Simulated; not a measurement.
Values are calculated unless marked as measured or tabulated.
Polarisability of the francium ion Fr6+, [Hg] 6p1, at imaginary frequency. Code: a radial shooting solver on a logarithmic mesh with Libxc functionals. Model: non-relativistic Kohn-Sham, LDA (Slater exchange, VWN5 correlation), spin-polarised, spherical densities, point nucleus; open shells are filled with parallel spins first (spin-orbit coupling, left out, can overturn this in heavy ions); relativity is left out, which matters for an element this heavy. Response by self-consistent Sternheimer equations with the Hartree and adiabatic LDA kernel.

| w (hartree) | alpha1(iw) (bohr^3) |
|---|---|
| 0.00266 | 6.706 |
| 0.0143 | 6.703 |
| 0.0360 | 6.688 |
| 0.0697 | 6.641 |
| 0.118 | 6.523 |
| 0.186 | 6.278 |
| 0.280 | 5.830 |
| 0.413 | 5.126 |
| 0.605 | 4.193 |
| 0.892 | 3.174 |
| 1.35 | 2.241 |
| 2.12 | 1.474 |
| 3.59 | 0.8398 |
| 6.94 | 0.3514 |
| 17.5 | 0.08985 |

Static values: alpha1 = 6.706 bohr^3 (0.9937 angstrom^3; uncoupled 12.64). C6 = 31.13, triple-dipole C9 = 139.0 atomic units. One-pole (London) frequency 4 C6 / (3 alpha1^2) = 0.923 hartree, against 2.537 for minus the highest occupied eigenvalue. The dipole shielding factor is 0.931, as the force sum rule N/Z = 0.931 demands.

The calculation behind this took 1.7 s on one thread (processor not recorded).
